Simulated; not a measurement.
Reactions of `CO[Si](N)([SiH3])Cl`.

Computed with an electronic-structure code on PBE0-D4/def2-TZVP structures; ΔE is electronic, products minus reactants. CCSD(T)/CBS adds triple-zeta CCSD(T) − MP2 to the extrapolated MP2 energy (def2 sets, frozen cores). This one scheme is used for every species. No spin–orbit coupling; open shells (•) take unrestricted orbitals. Each species was taken in one conformer, which may not be the lowest.

(1) Order these by ΔE at CCSD(T)/CBS, lowest first. (Estimate.)
A. `CO[Si](N)([SiH3])Cl` → `CO[Si]Cl` + `N[SiH3]`
B. `CO[Si](N)([SiH3])Cl` + H₂ → `CO[SiH]([SiH3])Cl` + NH₃
C. `CO[Si](N)([SiH3])Cl` → `CO[Si]N` + `[SiH3]Cl`
D. `CO[Si](N)([SiH3])Cl` → `C[O]`• + `N[Si]([SiH3])Cl`•
E. `CO[Si](N)([SiH3])Cl` + HCl → `CO[Si]([SiH3])(Cl)Cl` + NH₃
F. `CO[Si](N)([SiH3])Cl` + H₂ → `N[SiH]([SiH3])Cl` + CH₃OH
G. `CO[Si](N)([SiH3])Cl` + H–F → `CO[Si](N)(F)Cl` + SiH₄
H. `CO[Si](N)([SiH3])Cl` → `CO[SiH](N)Cl` + `[SiH2]`

Largest T1 diagnostic: 0.019, for `C[O]`•.

## Answers

(1) G (-158.0 kJ/mol), E (-41.9 kJ/mol), B (+50.0 kJ/mol), F (+94.2 kJ/mol), C (+145.2 kJ/mol), A (+156.5 kJ/mol), H (+234.1 kJ/mol), D (+509.8 kJ/mol).

Wall times of runs on species here: PBE0-D4/def2-TZVP vibrational analysis (17 runs), 0.15 s to 3.4 min each. They ran on 2 to 4 threads of various AMD EPYC, Arm Neoverse and Intel Xeon processors (where recorded). Some shared hosts; development build.
